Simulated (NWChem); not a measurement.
System: CH4BClF2O; SMILES of its parts CO.FB(F)Cl

Here is an NWChem input.

```
start job
memory heap 200 mb stack 900 mb global 1100 mb
geometry units angstroms
  B      0.328776     0.082371     0.399417
  F      0.049274     1.340606     0.797650
  F      1.559078    -0.316876     0.756901
  Cl    -0.991472    -1.103351     0.541491
  C     -0.557913     0.851203    -2.009341
  O      0.559305     0.295461    -1.308385
  H     -0.829895     1.829196    -1.610031
  H     -1.386335     0.159614    -1.865569
  H     -0.308560     0.922839    -3.067283
  H      1.326817     0.884828    -1.376839
end
basis spherical
  * library def2-svp
end
dft
  xc pbe0
  iterations 150
end
driver
  maxiter 120
end
task dft optimize
task dft freq
```

Parts of the log:

```
             Northwest Computational Chemistry Package (NWChem) 7.3.0
             --------------------------------------------------------

 C1  symmetry detected

                             Geometry "geometry" -> ""
                             -------------------------

 Output coordinates in angstroms (scale by  1.889725989 to convert to a.u.)

  No.       Tag          Charge          X              Y              Z
 ---- ---------------- ---------- -------------- -------------- --------------
    1 B                    5.0000     0.49351864    -0.33483874     0.06212364
    2 F                    9.0000     0.90305700     0.02968851     1.29470809
    3 F                    9.0000     1.50522101    -0.71883472    -0.73150184
    4 Cl                  17.0000    -1.01716320    -1.27273820    -0.02367521
    5 C                    6.0000    -0.87908843     1.96627017     0.04530864
    6 O                    8.0000     0.10977637     1.20110930    -0.65113936
    7 H                    1.0000    -0.57187627     2.17059656     1.07183892
    8 H                    1.0000    -1.78551487     1.36329527     0.05312641
    9 H                    1.0000    -1.05118209     2.89493608    -0.49738215
   10 H                    1.0000     0.95457199     1.67773573    -0.66731604

 Effective nuclear repulsion energy (a.u.)     316.4562049554

                                Z-matrix (autoz)
                                --------

 Units are Angstrom for bonds and degrees for angles

[...]

      ----------------------
      Optimization converged
      ----------------------

  Step       Energy      Delta E   Gmax     Grms     Xrms     Xmax
  ---- ---------------- -------- -------- -------- -------- --------
@   14    -799.73610410 -9.1D-08  0.00002  0.00001  0.00035  0.00112
                                     ok       ok       ok       ok

                                Z-matrix (autoz)
                                --------

 Units are Angstrom for bonds and degrees for angles

[...]

 Rotational Constants
 --------------------
 A=   0.104516 cm-1  (  0.150372 K)
 B=   0.080259 cm-1  (  0.115472 K)
 C=   0.063357 cm-1  (  0.091155 K)

 Temperature                      =   298.15K
 frequency scaling parameter      =   1.0000

 Zero-Point correction to Energy  =   41.428 kcal/mol  (  0.066019 au)
 Thermal correction to Energy     =   45.927 kcal/mol  (  0.073189 au)
 Thermal correction to Enthalpy   =   46.519 kcal/mol  (  0.074133 au)

 Total Entropy                    =   83.694 cal/mol-K
   - Translational                =   40.142 cal/mol-K (mol. weight = 116.0012)
   - Rotational                   =   27.497 cal/mol-K (symmetry #  =        1)
   - Vibrational                  =   16.055 cal/mol-K

 Cv (constant volume heat capacity) =   23.903 cal/mol-K
   - Translational                  =    2.979 cal/mol-K
   - Rotational                     =    2.979 cal/mol-K
   - Vibrational                    =   17.944 cal/mol-K

[normal modes left out]

 ----------------------------------------------------------------------------
 Normal Eigenvalue ||           Projected Infra Red Intensities
  Mode   [cm**-1]  || [atomic units] [(debye/angs)**2] [(KM/mol)] [arbitrary]
 ------ ---------- || -------------- ----------------- ---------- -----------
    1       -0.000 ||    0.004770           0.110         4.650       0.881
    2       -0.000 ||    0.000776           0.018         0.757       0.143
    3        0.000 ||    0.001318           0.030         1.285       0.243
    4        0.000 ||    0.000311           0.007         0.304       0.058
    5        0.000 ||    0.002542           0.059         2.478       0.470
    6        0.000 ||    0.002562           0.059         2.498       0.473
    7       83.805 ||    0.002244           0.052         2.187       0.415
    8      162.393 ||    0.002340           0.054         2.281       0.432
    9      177.490 ||    0.001346           0.031         1.312       0.249
   10      270.124 ||    0.007084           0.163         6.906       1.309
   11      297.014 ||    0.004135           0.095         4.031       0.764
   12      365.474 ||    0.006508           0.150         6.345       1.202
   13      404.377 ||    0.007937           0.183         7.737       1.466
   14      463.866 ||    0.027083           0.625        26.402       5.003
   15      572.124 ||    0.130280           3.006       127.003      24.067
   16      588.580 ||    0.173727           4.008       169.358      32.093
   17      739.790 ||    0.220708           5.092       215.157      40.772
   18     1049.800 ||    0.077207           1.781        75.266      14.263
   19     1095.311 ||    0.122618           2.829       119.534      22.652
   20     1150.953 ||    0.271834           6.271       264.998      50.217
   21     1182.636 ||    0.001947           0.045         1.898       0.360
   22     1295.073 ||    0.207641           4.790       202.419      38.358
   23     1361.237 ||    0.160104           3.694       156.078      29.577
   24     1451.602 ||    0.002633           0.061         2.567       0.486
   25     1469.890 ||    0.005707           0.132         5.563       1.054
   26     1483.238 ||    0.015366           0.355        14.980       2.839
   27     3085.802 ||    0.019286           0.445        18.801       3.563
   28     3202.275 ||    0.004980           0.115         4.855       0.920
   29     3221.742 ||    0.000086           0.002         0.084       0.016
   30     3818.329 ||    0.138874           3.204       135.381      25.655
 ----------------------------------------------------------------------------
```

Level: PBE0/def2-SVP.
